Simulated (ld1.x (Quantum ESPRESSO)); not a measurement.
# How hard is this carbon (C) TM potential?

```json
{
 "Element": "C",
 "Generator": "ld1.x (Quantum ESPRESSO) 7.5",
 "Type": "norm-conserving Troullier–Martins (Kleinman–Bylander form)",
 "Functional": "PBEsol",
 "Relativity": "scalar-relativistic",
 "Frozen core": "[He]",
 "Valence charge": "4",
 "Reference configuration": "2s2 2p1 (charge +1)",
 "Partial waves": "2p (bound): rc 2.50 bohr; 2s (bound): rc 1.15 bohr",
 "Local potential": "the s channel",
 "Core correction": "a·sin(br)/r model core, default radius (core density twice the valence density)"
}
```

The pseudo-atom Hamiltonian at the reference potential is diagonalised in spherical Bessel functions j_l(qr) that vanish at 20 bohr, with q² up to the cutoff. All-electron valence levels (Ry): 2p -1.2426, 2s -1.8830.

Q: How do the lowest levels (Ry) of each channel move with the cutoff, and are there ghosts?

A:

```json
{"cutoff (Ry)": "8", "p #1": "-0.9861", "p #2": "-0.2162", "s #1": "-1.7649", "s #2": "-0.3475", "d #1": "-0.1468", "f #1": "-0.0434", "Σ f·Δε (mRy)": "492.8"}
{"cutoff (Ry)": "12", "p #1": "-1.1441", "p #2": "-0.2363", "s #1": "-1.7906", "s #2": "-0.3503", "d #1": "-0.1471", "f #1": "-0.0434", "Σ f·Δε (mRy)": "283.3"}
{"cutoff (Ry)": "18", "p #1": "-1.2303", "p #2": "-0.2467", "s #1": "-1.8362", "s #2": "-0.3564", "d #1": "-0.1472", "f #1": "-0.0434", "Σ f·Δε (mRy)": "105.9"}
{"cutoff (Ry)": "21", "p #1": "-1.2390", "p #2": "-0.2477", "s #1": "-1.8511", "s #2": "-0.3584", "d #1": "-0.1472", "f #1": "-0.0434", "Σ f·Δε (mRy)": "67.6"}
{"cutoff (Ry)": "30", "p #1": "-1.2424", "p #2": "-0.2482", "s #1": "-1.8734", "s #2": "-0.3617", "d #1": "-0.1472", "f #1": "-0.0434", "Σ f·Δε (mRy)": "19.4"}
{"cutoff (Ry)": "40", "p #1": "-1.2425", "p #2": "-0.2482", "s #1": "-1.8804", "s #2": "-0.3628", "d #1": "-0.1472", "f #1": "-0.0434", "Σ f·Δε (mRy)": "5.3"}
{"cutoff (Ry)": "50", "p #1": "-1.2426", "p #2": "-0.2482", "s #1": "-1.8807", "s #2": "-0.3628", "d #1": "-0.1472", "f #1": "-0.0434", "Σ f·Δε (mRy)": "4.6"}
{"cutoff (Ry)": "60", "p #1": "-1.2426", "p #2": "-0.2482", "s #1": "-1.8810", "s #2": "-0.3628", "d #1": "-0.1472", "f #1": "-0.0434", "Σ f·Δε (mRy)": "4.1"}
{"cutoff (Ry)": "70", "p #1": "-1.2426", "p #2": "-0.2482", "s #1": "-1.8816", "s #2": "-0.3629", "d #1": "-0.1472", "f #1": "-0.0434", "Σ f·Δε (mRy)": "2.9"}
{"cutoff (Ry)": "90", "p #1": "-1.2426", "p #2": "-0.2482", "s #1": "-1.8827", "s #2": "-0.3630", "d #1": "-0.1472", "f #1": "-0.0434", "Σ f·Δε (mRy)": "0.8"}
{"cutoff (Ry)": "110", "p #1": "-1.2426", "p #2": "-0.2482", "s #1": "-1.8829", "s #2": "-0.3631", "d #1": "-0.1472", "f #1": "-0.0434", "Σ f·Δε (mRy)": "0.2"}
{"cutoff (Ry)": "400", "p #1": "-1.2426", "p #2": "-0.2482", "s #1": "-1.8830", "s #2": "-0.3631", "d #1": "-0.1472", "f #1": "-0.0434", "Σ f·Δε (mRy)": "0.0"}
```

Result: no extra level below or beside the all-electron valence levels (p, s, d, f tested); 10 mRy is reached at 35 Ry and 1 mRy at 90 Ry.

Its largest configuration-test error is +615 meV.

The run behind this needed 1 s (wall time) on one thread (processor not recorded).
